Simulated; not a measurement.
Reactions of CH5GaS (`[CH3][GaH][SH]`).

Isolated molecules relaxed with PBE0-D4/def2-TZVP; ΔE leaves out vibrations. CBS: MP2 limit from def2 TZ/QZ plus the TZ coupled-cluster correction, frozen cores. This one scheme is used for every species. Open shells (•) are unrestricted, without spin–orbit coupling. For Ga outer-core shells are correlated without core-valence functions, which leaves a few kJ/mol of doubt a bond. Scalar relativity is left out up to krypton. One conformer a species, not always the lowest.

Q: Order these by ΔE at CCSD(T)/CBS, lowest first. (An estimate is asked.)
A. `[CH3][GaH][SH]` + ethylmethylamine → `CC[N](C)[GaH][CH3]` + H₂S
B. `[CH3][GaH][SH]` + `[OH][AlH][Cl]` → `C[O][AlH][Cl]` + `[SH][GaH2]`
C. `[CH3][GaH][SH]` + `[CH3]`• → `[CH3][Ga][SH]`• + CH₄
D. `[CH3][GaH][SH]` + HCl → `[CH3][GaH][Cl]` + H₂S
E. `[CH3][GaH][SH]` + `OBN([SiH3])[SiH3]` → `[CH3][Ga]([SiH3])[SH]` + `OBN[SiH3]`
F. `[CH3][GaH][SH]` + fluoromethane → `F[CH2][GaH][SH]` + CH₄
G. `[CH3][GaH][SH]` + CH₃OH → `C[O][GaH][SH]` + CH₄
H. `[CH3][GaH][SH]` + `SS` → `[CH3][GaH][S]S` + H₂S

A: C (-25.9 kcal/mol), G (-16.7 kcal/mol), D (-6.9 kcal/mol), H (+0.7 kcal/mol), F (+3.2 kcal/mol), E (+6.3 kcal/mol), A (+11.6 kcal/mol), B (+24.0 kcal/mol).

Largest T1 diagnostic: 0.014, for `C[O][GaH][SH]`.

Wall-clock times of runs on species here: PBE0-D4/def2-TZVP vibrational analysis (16 runs), 1.5 s to 2.3 min each. They ran on 2 to 4 threads of Arm Neoverse V2 or Intel Xeon 6975P-C (where recorded). Some shared hosts; development build.
